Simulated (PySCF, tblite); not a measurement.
Isomers of C6H11OPSi. Method: GFN2-xTB as coded in tblite; computed harmonic values from a numerical Hessian at the method's own geometry, unscaled. Against measured fundamentals such values can be off by several per cent, at times by over 20. Modes of hydrogen on phosphorus and silicon can be 10 to 20 % off. One conformer each.

Electronic energies: PBE0/pcSseg-1 single points on the GFN2-xTB geometries (PySCF, gas phase).

```
                     SMILES  electronic energy, lowest = 0 (kJ/mol)
         C[Si](C)(C)c1occp1                                     4.8
     C=CC(=C)[Si@@]1(P)CCO1                                   110.8
         CP(C[SiH3])c1ccco1                                   120.2
      O=P1(C[SiH3])C=CCC=C1                                    99.1
         Cc1cp(CO)cc1[SiH3]                                   160.2
         COc1c([SiH3])ccp1C                                   183.8
C=CC1=C([SiH3])C[P@H](=O)C1                                   116.5
         C[Si](C)(C)c1cocp1                                     0.0
```

How do GFN2-xTB zero-point energies change the relative energies?

```csv
SMILES,ZPE (kJ/mol),of it from modes above 1550 cm⁻¹,electronic (kJ/mol),"with ZPE, lowest = 0 (kJ/mol)",lowest mode (cm⁻¹),rings
C[Si](C)(C)c1cocp1,404.7,201.2,0.0,0.0,17,1
C[Si](C)(C)c1occp1,404.1,201.3,4.8,4.2,13i,1
O=P1(C[SiH3])C=CCC=C1,386.9,204.3,99.1,81.3,42,1
C=CC(=C)[Si@@]1(P)CCO1,396.2,212.1,110.8,102.4,33,1
C=CC1=C([SiH3])C[P@H](=O)C1,382.3,199.5,116.5,94.1,62,1
CP(C[SiH3])c1ccco1,387.2,196.1,120.2,102.8,21,1
Cc1cp(CO)cc1[SiH3],385.2,196.6,160.2,140.8,55,1
COc1c([SiH3])ccp1C,384.0,193.5,183.8,163.2,64,1
```

The zero-point energies span 22.4 kJ/mol, from `C=CC1=C([SiH3])C[P@H](=O)C1` to `C[Si](C)(C)c1cocp1`. Slightly imaginary modes are left out of the zero-point energy: `C[Si](C)(C)c1occp1` 13.1i cm⁻¹. The lowest isomer stays, but the order above it changes.

And how do the electronic energies of GFN2-xTB itself compare?

`C[Si](C)(C)c1cocp1` 141.6; `C[Si](C)(C)c1occp1` 140.3; `O=P1(C[SiH3])C=CCC=C1` 5.4; `C=CC(=C)[Si@@]1(P)CCO1` 167.8; `C=CC1=C([SiH3])C[P@H](=O)C1` 0.0; `CP(C[SiH3])c1ccco1` 75.7; `Cc1cp(CO)cc1[SiH3]` 153.4; `COc1c([SiH3])ccp1C` 134.6 kJ/mol, lowest = 0. Against the energies above, taken from the same isomer `C[Si](C)(C)c1cocp1`, the largest difference is 258.1 kJ/mol.

What do entropy and thermal enthalpy add at 298.15 K and 1 bar (rigid rotor, harmonic oscillator, one conformer each)?

```
                     SMILES  point group  symmetry number  S (J/(mol K))  H − H(0) (kJ/mol)  ZPE + H − H(0) − TS (kJ/mol)
      O=P1(C[SiH3])C=CCC=C1           C1                1          432.5              31.50                         289.4
     C=CC(=C)[Si@@]1(P)CCO1           C1                1          459.0              34.00                         293.3
C=CC1=C([SiH3])C[P@H](=O)C1           C1                1          431.8              31.72                         285.2
         Cc1cp(CO)cc1[SiH3]           C1                1          443.8              33.45                         286.3
         COc1c([SiH3])ccp1C           C1                1          447.3              33.89                         284.5
```

Not tabulated: `C[Si](C)(C)c1cocp1` (lowest mode only 17 cm⁻¹); `C[Si](C)(C)c1occp1` (lowest mode only 13i cm⁻¹); `CP(C[SiH3])c1ccco1` (lowest mode only 21 cm⁻¹).

Wall-clock times with 20 atoms in the input, where recorded: PBE0/pcSseg-1 NMR shielding in PySCF (8 runs), 40 s to 2.8 min each. They ran on one thread of various Arm Neoverse and Intel Xeon processors (where recorded). The times give a sense of scale. Some hosts were shared with other jobs, which can slow a run.
